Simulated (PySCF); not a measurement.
Unrelated species, one level of theory. Computed with TDDFT PBE0/def2-SVPD, vertical, gas phase, core orbitals frozen in the response in PySCF. Geometries: GFN2-xTB; one conformer of each isolated species. Triplets are in the Tamm–Dancoff approximation. 'Strongest' means the level of largest summed f among the lowest 8 singlets; it needn't be the same kind of state in each.

Question: Rank by computed lowest singlet excitation energy, lowest first.
A. `N#C[SiH]1[SiH2]C[SiH2]1`
B. `COC1=C([SiH3])[Si@@H](F)[SiH2]1`
C. `C#Cc1cnn(CC)n1`
D. `O=[PH]1CCCC1`
E. `Cc1pcc(F)s1`
F. `C#Cc1c(C)nnn1C`
G. `C=Cc1nnncc1C`
H. `C[C@@H]1C[P@]1(C)=O`

Answer: G (3.14 eV), E (4.69 eV), F (5.00 eV), A (5.15 eV), B (5.41 eV), C (5.65 eV), H (6.00 eV), D (6.79 eV).

| SMILES | S1 (eV) | f (strongest) | HOMO (eV) | T1 (eV) | LUMO (eV) | α (au) | S1 mainly |
| --- | --- | --- | --- | --- | --- | --- | --- |
| C=Cc1nnncc1C | 3.14 | 0.21 | -6.80 | 2.62 | -2.20 | 92.3 | H→L (98%) |
| Cc1pcc(F)s1 | 4.69 | 0.17 | -6.75 | 2.84 | -1.49 | 88.1 | H→L (94%) |
| C#Cc1c(C)nnn1C | 5.00 | 0.22 | -6.99 | 3.61 | -1.03 | 91.8 | H-1→L (98%) |
| N#C[SiH]1[SiH2]C[SiH2]1 | 5.15 | 0.14 | -8.03 | 4.54 | -1.56 | 110.3 | H→L (98%) |
| COC1=C([SiH3])[Si@@H](F)[SiH2]1 | 5.41 | 0.12 | -7.31 | 3.85 | -0.94 | 122.3 | H-1→L (83%) |
| C#Cc1cnn(CC)n1 | 5.65 | 0.33 | -7.13 | 4.08 | -0.69 | 92.3 | H→L (90%) |
| C[C@@H]1C[P@]1(C)=O | 6.00 | 0.10 | -6.95 | 5.65 | 0.32 | 73.3 | H→L (93%) |
| O=[PH]1CCCC1 | 6.79 | 0.05 | -7.57 | 6.54 | 0.37 | 69.9 | H→L (63%) |

H and L stand for HOMO and LUMO.

Mean S1 by what the SMILES shows (count): a double or triple bond but no aromatic ring 5.84 eV (4); an aromatic ring 4.62 eV (4).

Timing: 8 timed runs behind this (TDDFT PBE0/def2-SVPD; inputs of 11 to 17 atoms) needed 23 s to 2.5 min of wall time each (median 65 s), on one thread of various Arm Neoverse and Intel Xeon processors (where recorded). Some hosts were shared with other jobs, which can slow a run.
